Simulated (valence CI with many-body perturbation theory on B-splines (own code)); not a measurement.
# Rn22+: calculated level list

Computed by valence CI with perturbative core correlation (CI+MBPT): four valence electrons over a frozen Dirac-Fock core [Kr] 4d10 4f14, radial functions for each j: 11 s, 11 p, 9 d, 7 f, 5 g, 2 h, 1 i, with the one-electron correlation potential Σ1 (screened to all orders), the two-electron term Σ2, the three-electron term Σ3, Breit, model QED; selected single and double excitations, second order for the rest (own B-spline code, finite nucleus).

No measured levels were compared; by estimate levels hold to about 250 cm⁻¹ or 0.2 % of their energy and the worst to 1 %, as in measured heavy ions of charge 2 to 7. The list stops below the first excitations out of the core.

Levels 1 to 6 of 6, with energies above the lowest level, (5s^2 5p1/2^2) J=0. "Leading %" is the weight of the configuration and term that name the level; weights of strongly mixed levels are sums over their largest components and can fall short. In the jj column 3d3/2^4 stands for four electrons in 3d with j = 3/2. Lifetimes count E1, E2, E3, M1 and M2 decay at the calculated energies, and are blank where another channel may lead or the interval is too uncertain; long ones can be off by a factor of two.

```
No.  Configuration  Term  J  E (eV)  Leading %  Second component  Lifetime      g               Leading jj
  1         5s²5p²    ³P  0   0.000         71    29 % 5s²5p² ¹S                       5s^2 5p1/2^2 (99 %)
  2         5s²5p²    ³P  1  39.949         99                     2.42 μs  1.499  5s^2 5p1/2 5p3/2 (99 %)
  3         5s²5p²    ¹D  2  42.197         62    37 % 5s²5p² ³P   34.3 μs  1.183  5s^2 5p1/2 5p3/2 (99 %)
  4         5s²5p²    ³P  2  83.917         62    37 % 5s²5p² ¹D   1.26 μs  1.314      5s^2 5p3/2^2 (99 %)
  5         5s²5p²    ¹S  0  88.840         70    29 % 5s²5p² ³P    954 ns             5s^2 5p3/2^2 (98 %)
  6          5s5p³   ³P°  2  93.329         44    34 % 5s5p³ ⁵S°   94.6 ps  1.584  5s 5p1/2^2 5p3/2 (96 %)
```

The ionisation energy to 5s²5p ²P°1/2 of the next ion comes out as 630.63 eV (NIST: 640 ± 30 eV (theoretical)). All 6 levels together are meant to be complete up to 93.939 eV.

Time and hardware: the run behind this took 71 s of wall time on one thread of Intel Xeon 6975P-C (Granite Rapids). The host was shared with other jobs.
